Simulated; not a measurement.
The same ligand exchange along the group C, Si, Sn.

Calculated with an electronic-structure code (gas phase, PBE0-D4/def2-TZVP geometries, no zero-point term in ΔE). CCSD(T)/CBS is the MP2 limit (def2-TZVPP, def2-QZVPP) plus CCSD(T) − MP2 in def2-TZVPP, frozen cores. This one scheme is used for every species. DFT in def2-TZVPP. def2 core potentials past Kr. For Sn outer-core shells are correlated without core-valence functions, which leaves a few kJ/mol of doubt a bond.

```json
{"reaction": "`CB(F)F` + HCl → `CCl` + `FBF`", "CCSD(T)/CBS(def2) (kcal/mol)": "19.1"}
{"reaction": "`FB(F)[SiH3]` + HCl → `[SiH3]Cl` + `FBF`", "CCSD(T)/CBS(def2) (kcal/mol)": "?"}
{"reaction": "`F[B](F)[SnH3]` + HCl → `[Cl][SnH3]` + `FBF`", "CCSD(T)/CBS(def2) (kcal/mol)": "-25.4"}
```

(1) Fill in the missing values. (Estimate.)

Largest T1 diagnostic: 0.014, for `F[B](F)[SnH3]`.

Answers

(1) The calculation gave: `FB(F)[SiH3]` + HCl → `[SiH3]Cl` + `FBF`: -28.2 kcal/mol.

Wall-clock times of runs on species here: CCSD(T)/def2-QZVPP single point (4 runs), 0.95 to 46 s each. They ran on 2 threads (processor not recorded). Development build of the program.
